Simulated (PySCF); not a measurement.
C4H8Se.
Atom-mapped SMILES: `[CH3:1][Se:2][CH:3]1[CH2:4][CH2:5]1` (hydrogens: H6, H7, H8 on C1; H9 on C3; H10, H11 on C4; H12, H13 on C5)

The closed-shell SCF was solved with PySCF and density fitting under several settings on one GFN2-xTB geometry (grid level 2 and gas phase unless stated).

```
           settings  basis functions  SCF cycles      E (Eh)  HOMO (eV)  LUMO (eV)  dipole (D)
      PBE0/pcSseg-1              149          11  -2558.0032      -6.01       0.51        1.56
CAM-B3LYP/def2-SVPD              185          10  -2558.3817      -7.34       0.89        1.61
      OPBE/pcSseg-1              149          12  -2559.1222      -4.87      -0.30        1.55
```

Estimate the rows for these settings: (1) PBE0/6-311G**, level shift 0.3 Eh; (2) BLYP/pcSseg-1, start guess atom; (3) PBE0/def2-TZVP, grid level 3.

| settings | basis functions | SCF cycles | E (Eh) | HOMO (eV) | LUMO (eV) | dipole (D) |
| --- | --- | --- | --- | --- | --- | --- |
| PBE0/6-311G**, level shift 0.3 Eh | 164 | 13 | -2558.2813 | -5.98 | 0.48 | 1.62 |
| BLYP/pcSseg-1, start guess atom | 149 | 12 | -2558.4337 | -4.64 | -0.29 | 1.36 |
| PBE0/def2-TZVP, grid level 3 | 220 | 12 | -2558.3371 | -6.02 | 0.37 | 1.61 |

Over all rows, what range does the HOMO–LUMO gap span?

From 4.35 eV (BLYP/pcSseg-1, start guess atom) to 8.23 eV (CAM-B3LYP/def2-SVPD). The functional of the narrowest has no exact exchange, that of the widest range-separated exact exchange.

And the dipole moment?

From 1.36 D (BLYP/pcSseg-1, start guess atom) to 1.62 D (PBE0/6-311G**, level shift 0.3 Eh); the largest is 1.19 times the smallest, and the median is 1.58 D.

Compare two rows with the functional PBE0: PBE0/def2-TZVP, grid level 3 and PBE0/6-311G**, level shift 0.3 Eh. Which energy is lower, and by how much?

PBE0/def2-TZVP, grid level 3 (220 functions) lies 0.0558 Eh or 35 kcal/mol below PBE0/6-311G**, level shift 0.3 Eh (164 functions).

Cycle counts include a coarse-grid stage where the run had one. All basis functions are spherical, in the Pople sets too.

Shape of the structure used: `[CH3:1][Se:2][CH:3]1[CH2:4][CH2:5]1`: C1–Se2–C3–C4 146°.

One conformer stands for the species.

Wall times with 13 atoms in the input: PBE0/6-311G** NMR shielding, 14 s; BLYP/pcSseg-1 NMR shielding, 15 s; OPBE/pcSseg-1 NMR shielding, 17 s; TDDFT CAM-B3LYP/def2-SVPD, 21 s; PBE0/def2-TZVP indirect spin-spin coupling, 29 s; PBE0/pcSseg-1 NMR shielding, 33 s. They ran on one thread of various AMD EPYC and Arm Neoverse processors. The times give a sense of scale, and aren't a controlled comparison. The hosts were shared, so the times are rough.
